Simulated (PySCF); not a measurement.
# Structure elucidation problem

The spectra below were simulated for a compound C4H8O3Si.

$^{1}$H NMR (300 MHz, computed): δ 4.75 (s, 2H), 2.75 (s, 3H), 2.18 (s, 3H).

$^{13}$C{$^{1}$H} NMR (computed): δ 241.4 (C), 178.7 (C), 41.8 (CH3), 23.8 (CH3).

- GFN2-xTB structure
- NMR shieldings at PBE0/pcSseg-1/GIAO
- code: PySCF 2.14.0 with density-fitted response routines
- single conformer, averaged over atoms made equivalent by symmetry, fast rotation or ring inversion, relativity neglected, no solvent model

References, each an isolated molecule treated in the same way: $^{1}$H, $^{13}$C against TMS.

Which of these isomers gave the spectra?
A. C=C(OC)C(=O)O[SiH3]
B. CC(=O)C(=O)CO[SiH3]
C. CC(=O)C(=O)C[SiH2]O
D. C=C[SiH2]OCC(=O)O
E. CC(=O)O[SiH2]C(C)=O
F. C[Si@H]1OCCC(=O)O1

Answers

E. 

1. The formula gives 2 degrees of unsaturation (no ring in the answer).
2. 4 carbon signals for 4 carbons: no two carbons are equivalent.
3. Carbon types of the structure: 2 × C, 2 × CH3, leaving 2 H on heteroatoms.
4. δC 241.4, 178.7: carbonyl carbon.
5. δC 41.8, 23.8: methyl carbon α to a carbonyl; the adjacent C=O deshields it moderately.
6. δH 4.75: hydrogen on a silicon bonded to C, O.
7. δH 2.75, 2.18: hydrogen on a methyl carbon α to a carbonyl; α to C=O.

The others: CC(=O)C(=O)C[SiH2]O has carbons computed at 217.5, 205.4, 39.0, 27.7, with a different DEPT pattern; C=C(OC)C(=O)O[SiH3] would give 4 signals for carbon-bound and other non-exchanging H, not 3; CC(=O)C(=O)CO[SiH3] has carbons computed at 204.3, 199.8, 72.1, 27.9, with a different DEPT pattern; C[Si@H]1OCCC(=O)O1 would give 6 signals for carbon-bound and other non-exchanging H, not 3; C=C[SiH2]OCC(=O)O would give 5 signals for carbon-bound and other non-exchanging H, not 3.

Shifts are as computed. Against solution values, carbons near 30 ppm lie about +3 ppm off and those near 130 ppm about +5 ppm. Of 1309 compounds with measured shifts, 239 miss one by over three times the rms of a fit or turn the order of signals round; such compounds aren't used in these exercises. No couplings were computed; multiplicities are counted from neighbouring protons, with m where these are inequivalent, close in shift, in a saturated or five-membered ring or joined by F or P, and br s for small geminal =CH2 splittings.

Time and hardware: 6 timed runs behind this (PBE0/pcSseg-1 NMR shielding; inputs of 16 atoms) took 34 to 58 s of wall time each (median 53 s), on one thread of Arm Neoverse N1 or Arm Neoverse V1. The hosts were shared with other jobs, which can slow a run.
